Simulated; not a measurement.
A set of 12 reactions (ligand exchange), with CCSD(T)/CBS values in kJ/mol:

```tsv
reaction	ΔE
`[NH2][Hf]([NH2])([OH])[OH]` + CH₃OH → `C[O][Hf]([NH2])([OH])[OH]` + NH₃	-73.9
`[CH3][Al]([NH2])[CH]=O` + HCl → `[CH3][Al]([NH2])[Cl]` + `C=O`	-188.1
`[AlH2][BH]O[SiH3]` + `CNC` → `C[N](C)[AlH2]` + `BO[SiH3]`	-140.2
`C=C[SiH2][S][GeH3]` + `N[SiH](Cl)Cl` → `C=C[SiH2]N[SiH](Cl)Cl` + `[SH][GeH3]`	9.3
`[SiH3][SiH2]BS` + H–F → `FB[SiH2][SiH3]` + H₂S	-22.5
`C#CBO` + `[OH][SnH3]` → `OB[O][SnH3]` + `C#C`	-104.3
`CSCB(N)F` + H₂S → `NB(F)S` + `CSC`	-44.6
`C[O][SnH]([SH])[Cl]` + CH₃OH → `C[O][SnH]([SH])[O]C` + HCl	68.0
`BBCCCl` + `N=CF` → `BN=CF` + `BCCCl`	-115.5
`C[O][GeH2][CH3]` + `C#CO` → `C#C[O][GeH2][CH3]` + CH₃OH	-21.1
`CC[Se]BF` + `N[SiH3]` → `FBN[SiH3]` + `CC[SeH]`	-54.3
`[AlH2][S][AlH][SiH3]` + `F/C=C\S` → `F/C=C/[S][AlH2]` + `[SiH3][AlH][SH]`	25.1
```

Program: an electronic-structure code. Geometries: PBE0-D4/def2-TZVP. ΔE: electronic, gas phase. CCSD(T)/CBS is the MP2 limit (def2-TZVPP, def2-QZVPP) plus CCSD(T) − MP2 in def2-TZVPP, frozen cores. This one scheme is used for every species. Double bonds are as drawn, so ΔE can hold a change between cis and trans. DFT in def2-TZVPP. Elements past krypton have def2 core potentials. For Ge, Hf, Se, Sn outer-core shells are correlated without core-valence functions, which leaves a few kJ/mol of doubt a bond. Scalar relativity is left out up to krypton. One conformer a species, not always the lowest. Close contacts that the SMILES don't draw, and that count in the energies: H···Al 2.01 Å in `[AlH2][S][AlH][SiH3]`.

Question: Give the mean, mean absolute and largest difference (level minus CCSD(T)/CBS, kJ/mol) for: PBE-D4, r2SCAN-D4, PBE0-D4, ωB97X-V, PBE, r2SCAN, HF/def2-TZVPP, SCS-MP2/def2-TZVPP, CCSD(T)/def2-TZVPP, HF/def2-QZVPP, MP2/def2-QZVPP, SCS-MP2/def2-QZVPP, MP2/CBS(def2), CCSD/CBS(def2). (Best estimate.)

Answer: The calculation gave: 
```csv
level,mean,mean absolute,largest
PBE-D4,4.1,5.4,13.1
r2SCAN-D4,-0.7,2.8,-6.1
PBE0-D4,2.8,3.7,10.8
ωB97X-V,-1.3,2.9,-11.9
PBE,3.9,6.3,15.5
r2SCAN,-0.7,3.1,-7.2
HF/def2-TZVPP,-7.4,10.8,-34.5
SCS-MP2/def2-TZVPP,-4.0,4.1,-8.9
CCSD(T)/def2-TZVPP,-1.7,2.0,-4.3
HF/def2-QZVPP,-7.7,10.9,-35.7
MP2/def2-QZVPP,-2.2,4.2,-12.2
SCS-MP2/def2-QZVPP,-3.2,3.4,-8.6
MP2/CBS(def2),-1.4,4.7,-11.6
CCSD/CBS(def2),-0.7,1.8,-5.4
```

The largest T1 diagnostic in the set is 0.016, for `[SiH3][SiH2]BS` (customary mark 0.02).

CCSD(T)/CBS is a level of theory with its own doubt, and the functionals carry their triple-zeta basis error, so these figures describe this set and don't rank the functionals.

Wall-clock times of runs on species here (2 to 14 atoms): PBE0-D4/def2-TZVPP single point (44 runs), 0.15 to 9.5 s each on 2 to 4 threads, plus one NVIDIA H100 GPU for 5 of the runs; wB97X-V/def2-TZVPP single point (44 runs), 0.4 to 20 s each on 2 to 4 threads, plus one NVIDIA H100 GPU for 5 of the runs; MP2/def2-QZVPP single point (31 runs), 3.4 to 48 s each on 2 to 4 threads, plus one NVIDIA H100 GPU for 5 of the runs; PBE0-D4/def2-TZVP vibrational analysis (33 runs), 1.2 s to 5.2 min each on 2 to 4 threads, plus one NVIDIA H100 GPU for 2 of the runs. They ran on various AMD EPYC, Arm Neoverse and Intel Xeon processors (where recorded). Some hosts and some GPUs were shared, so the times are rough. The program was a development build.
